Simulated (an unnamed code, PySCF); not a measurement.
C5H6O2, SMILES C(C)(=O)[C@@H]1OC=C1. Atoms are numbered in the order given.

```xyz
13

C     -1.4727    -1.1463     0.2920
C     -0.9449     0.2348     0.5453
O     -1.3941     0.9898     1.3717
C      0.2548     0.6817    -0.2732
C      1.5940     0.2459     0.2768
C      1.7103    -0.4744    -0.8493
O      0.5179    -0.1405    -1.4407
H     -0.6546    -1.8817     0.3236
H     -2.2366    -1.3883     1.0408
H     -1.9027    -1.1978    -0.7200
H      0.1506     1.7413    -0.5527
H      2.1632     0.4439     1.1795
H      2.4132    -1.1508    -1.3405
```

The structure is a stationary point at PBE0-D3(BJ)/def2-SVP. The structure was generated by enumeration; whether it is a known compound was not checked. Other conformers were not sampled.

Two levels are set side by side: PBE-D3(BJ)/def2-SVP (unnamed code) and PBE0-D3(BJ)/def2-SVP (unnamed code). Each level has its own optimised geometry; the coordinates shown are those of the second. Frequencies come from the Hessian of PySCF at each geometry. Differences are taken from unrounded values.

```tsv
quantity	PBE0-D3(BJ)
mean bond length (Å)	1.268
bond C1–C2 (Å)	1.500
bond C2–O3 (Å)	1.206
bond C2–C4 (Å)	1.519
bond C4–C5 (Å)	1.512
bond C4–O7 (Å)	1.452
bond C5–C6 (Å)	1.342
bond C6–O7 (Å)	1.372
bond C1–H8 (Å)	1.100
bond C1–H9 (Å)	1.097
bond C1–H10 (Å)	1.101
bond C4–H11 (Å)	1.101
bond C5–H12 (Å)	1.085
bond C6–H13 (Å)	1.092
highest harmonic wavenumber (cm⁻¹)	3325
mean harmonic wavenumber (cm⁻¹)	1339
zero-point energy (kcal/mol)	63.17
```

**Question.** What does PBE-D3(BJ) give, and how far is it from PBE0-D3(BJ)? (An estimate is asked for; the answer gives what the named calculation found.)

**Answer.** 
```tsv
quantity	PBE-D3(BJ)	PBE-D3(BJ) minus PBE0-D3(BJ)
mean bond length (Å)	1.279	0.011
bond C1–C2 (Å)	1.509	0.009
bond C2–O3 (Å)	1.220	0.014
bond C2–C4 (Å)	1.530	0.011
bond C4–C5 (Å)	1.519	0.007
bond C4–O7 (Å)	1.476	0.024
bond C5–C6 (Å)	1.355	0.013
bond C6–O7 (Å)	1.387	0.015
bond C1–H8 (Å)	1.109	0.008
bond C1–H9 (Å)	1.105	0.008
bond C1–H10 (Å)	1.109	0.009
bond C4–H11 (Å)	1.109	0.009
bond C5–H12 (Å)	1.093	0.008
bond C6–H13 (Å)	1.100	0.008
highest harmonic wavenumber (cm⁻¹)	3233	-92
mean harmonic wavenumber (cm⁻¹)	1287	-52
zero-point energy (kcal/mol)	60.71	-2.46
```

Exact exchange shortens and stiffens bonds; PBE has none. Differences between two approximate levels are no errors against the true value.
